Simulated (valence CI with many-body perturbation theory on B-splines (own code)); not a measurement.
Hs XXVI: calculated level list

Method: valence CI with perturbative core correlation (CI+MBPT): five valence electrons over a frozen Dirac-Fock core [Xe] 4f14 5d10, a basis of 7 s, 7 p, 7 d, 7 f, 4 g, 2 h functions for each j, with the one-electron correlation potential Σ1 (screened to all orders), the two-electron term Σ2, the three-electron term Σ3, Breit, model QED; selected single and double excitations, second order for the rest, scaled by the run's own slope (own B-spline code, finite nucleus).

No measured spectrum was set against this ion. As an estimate, terms of the open shell hold to a few per cent of their energy, and close levels can change places; configurations with another count of f electrons can be misplaced by thousands of cm⁻¹. Among the levels kept, up to 1100 cm⁻¹ of a level comes from second order outside the variational space, and about a tenth of that is noise between levels of different J, which matters for small intervals. The start configuration was taken from a lighter ion of the sequence.

Levels 136 to 180 of 208, with energies above the lowest level, (5f5/2^3 6s^2) J=9/2. "Leading %" is the weight of the configuration and term that name the level; weights of strongly mixed levels are sums over their largest components and can fall short. In the jj column 3d3/2^4 stands for four electrons in 3d with j = 3/2.

| No. | Configuration | Term | J | E (cm⁻¹) | Leading % | Second component | g | Leading jj |
| --- | --- | --- | --- | --- | --- | --- | --- | --- |
| 136 | 5f3.6s2 | 2D° | 5/2 | 184040 | 53 | 29 % 5f3.6s2 2F° | 1.098 | 5f7/2^3 6s^2 (53 %) |
| 137 | 5f4.6s | 4G | 7/2 | 184060 | 22 | 22 % 5f4.6s 4F | 1.026 | 5f5/2^2 5f7/2^2 6s (85 %) |
| 138 | 5f4.6s | 4K | 15/2 | 185390 | 44 | 17 % 5f4.6s 6I | 1.086 | 5f5/2 5f7/2^3 6s (62 %) |
| 139 | 5f4.6s | 2D | 5/2 | 185690 | 30 | 19 % 5f4.6s 6D | 1.254 | 5f5/2^2 5f7/2^2 6s (59 %) |
| 140 | 5f4.6s | 2H | 11/2 | 185740 | 34 | 14 % 5f4.6s 2I | 1.077 | 5f5/2^2 5f7/2^2 6s (71 %) |
| 141 | 5f5 | 6F° | 9/2 | 186420 | 19 | 18 % 5f5 4G° | 1.158 | 5f5/2^4 5f7/2 (68 %) |
| 142 | 5f4.6s | 4F | 7/2 | 187320 | 27 | 16 % 5f4.6s 4H | 1.135 | 5f5/2^2 5f7/2^2 6s (73 %) |
| 143 | 5f4.6s | 4K | 11/2 | 187590 | 31 | 25 % 5f4.6s 4G | 1.029 | 5f5/2^2 5f7/2^2 6s (92 %) |
| 144 | 5f4.6s | 4I | 9/2 | 188150 | 35 | 20 % 5f4.6s 4F | 0.993 | 5f5/2^2 5f7/2^2 6s (79 %) |
| 145 | 5f4.6s | 4K | 17/2 | 188710 | 31 | 22 % 5f4.6s 2M | 1.111 | 5f5/2^2 5f7/2^2 6s (53 %) |
| 146 | 5f4.6s | 4G | 5/2 | 188960 | 43 | 23 % 5f4.6s 2F | 0.842 | 5f5/2^2 5f7/2^2 6s (82 %) |
| 147 | 5f4.6s | 4K | 15/2 | 190250 | 54 | 23 % 5f4.6s 4I | 1.092 | 5f5/2^2 5f7/2^2 6s (84 %) |
| 148 | 5f4.6s | 2L | 17/2 | 191270 | 47 | 35 % 5f4.6s 4K | 1.120 | 5f5/2^2 5f7/2^2 6s (68 %) |
| 149 | 5f4.6s | 4P | 1/2 | 191550 | 35 | 28 % 5f4.6s 6D | 2.195 | 5f5/2^2 5f7/2^2 6s (81 %) |
| 150 | 5f4.6s | 4D | 3/2 | 191570 | 32 | 31 % 5f4.6s 4F | 0.977 | 5f5/2^2 5f7/2^2 6s (88 %) |
| 151 | 5f4.6s | 2H | 9/2 | 192080 | 36 | 19 % 5f4.6s 4H | 1.040 | 5f5/2^2 5f7/2^2 6s (81 %) |
| 152 | 5f5 | 6F° | 5/2 | 192410 | 22 | 22 % 5f5 4P° | 1.353 | 5f5/2^4 5f7/2 (62 %) |
| 153 | 5f4.6s | 2G | 7/2 | 193060 | 38 | 14 % 5f4.6s 4H | 1.004 | 5f5/2^2 5f7/2^2 6s (79 %) |
| 154 | 5f4.6s | 4I | 13/2 | 194090 | 29 | 24 % 5f4.6s 2K | 1.029 | 5f5/2 5f7/2^3 6s (79 %) |
| 155 | 5f4.6s | 4F | 5/2 | 195370 | 33 | 28 % 5f4.6s 4D | 1.080 | 5f5/2^2 5f7/2^2 6s (86 %) |
| 156 | 5f5 | 4G° | 11/2 | 195980 | 28 | 18 % 5f5 2H° | 1.182 | 5f5/2^4 5f7/2 (64 %) |
| 157 | 5f4.6s | 4F | 7/2 | 199640 | 29 | 23 % 5f4.6s 4D | 1.200 | 5f5/2^2 5f7/2^2 6s (70 %) |
| 158 | 5f4.6s | 2L | 15/2 | 199900 | 41 | 32 % 5f4.6s 2K | 1.028 | 5f5/2^2 5f7/2^2 6s (86 %) |
| 159 | 5f4.6s | 4K | 13/2 | 199920 | 25 | 23 % 5f4.6s 4H | 1.094 | 5f5/2 5f7/2^3 6s (52 %) |
| 160 | 5f4.6s | 4D | 5/2 | 200650 | 27 | 23 % 5f4.6s 4P | 1.216 | 5f5/2^2 5f7/2^2 6s (63 %) |
| 161 | 5f4.6s | 4G | 11/2 | 200820 | 37 | 24 % 5f4.6s 4H | 1.146 | 5f5/2^2 5f7/2^2 6s (72 %) |
| 162 | 5f5 | 4P° | 3/2 | 201610 | 29 | 26 % 5f5 6P° | 1.655 | 5f5/2^4 5f7/2 (77 %) |
| 163 | 5f4.6s | 2I | 13/2 | 201970 | 29 | 25 % 5f4.6s 2K | 1.059 | 5f5/2^2 5f7/2^2 6s (87 %) |
| 164 | 5f5 | 4I° | 9/2 | 202270 | 29 | 19 % 5f5 6H° | 0.994 | 5f5/2^3 5f7/2^2 (79 %) |
| 165 | 5f4.6s | 2G | 9/2 | 202360 | 29 | 24 % 5f4.6s 4G | 1.139 | 5f5/2^2 5f7/2^2 6s (78 %) |
| 166 | 5f5 | 6F° | 5/2 | 202570 | 25 | 23 % 5f5 6H° | 0.913 | 5f5/2^3 5f7/2^2 (84 %) |
| 167 | 5f4.6s | 4I | 15/2 | 203690 | 40 | 33 % 5f4.6s 2L | 1.040 | 5f5/2 5f7/2^3 6s (85 %) |
| 168 | 5f4.6s | 4G | 9/2 | 203850 | 32 | 17 % 5f4.6s 4H | 1.099 | 5f5/2 5f7/2^3 6s (68 %) |
| 169 | 5f4.6s | 4L | 19/2 | 204220 | 60 | 23 % 5f4.6s 4M | 1.110 | 5f5/2 5f7/2^3 6s (93 %) |
| 170 | 5f4.6s | 4D | 3/2 | 205190 | 40 | 36 % 5f4.6s 4P | 1.325 | 5f5/2^2 5f7/2^2 6s (67 %) |
| 171 | 5f4.6s | 4F | 7/2 | 206230 | 34 | 21 % 5f4.6s 2G | 1.174 | 5f5/2 5f7/2^3 6s (65 %) |
| 172 | 5f4.6s | 2I | 11/2 | 206310 | 26 | 20 % 5f4.6s 4G | 1.106 | 5f5/2 5f7/2^3 6s (57 %) |
| 173 | 5f5 | 4F° | 3/2 | 206530 | 53 | 30 % 5f5 6F° | 0.726 | 5f5/2^3 5f7/2^2 (90 %) |
| 174 | 5f5 | 6H° | 11/2 | 206810 | 35 | 34 % 5f5 4K° | 1.028 | 5f5/2^3 5f7/2^2 (74 %) |
| 175 | 5f5 | 4M° | 15/2 | 206830 | 33 | 30 % 5f5 4I° | 1.080 | 5f5/2^3 5f7/2^2 (93 %) |
| 176 | 5f4.6s | 4P | 5/2 | 207090 | 20 | 18 % 5f4.6s 2F | 1.213 | 5f5/2 5f7/2^3 6s (54 %) |
| 177 | 5f4.6s | 2P | 1/2 | 207240 | 45 | 40 % 5f4.6s 4D | 0.444 | 5f5/2 5f7/2^3 6s (82 %) |
| 178 | 5f4.6s | 2G | 7/2 | 207330 | 34 | 22 % 5f4.6s 4G | 0.996 | 5f5/2^2 5f7/2^2 6s (53 %) |
| 179 | 5f4.6s | 2H | 9/2 | 208800 | 35 | 20 % 5f4.6s 2G | 1.047 | 5f5/2^2 5f7/2^2 6s (67 %) |
| 180 | 5f5 | 6H° | 13/2 | 209010 | 37 | 35 % 5f5 4L° | 1.052 | 5f5/2^3 5f7/2^2 (80 %) |

Where two levels of one J and parity lie close, their mixing, g and order are uncertain.

Cost: the run behind this took 29 min of wall time on one thread of Intel Xeon at 2.3 GHz. The host was shared with other jobs.
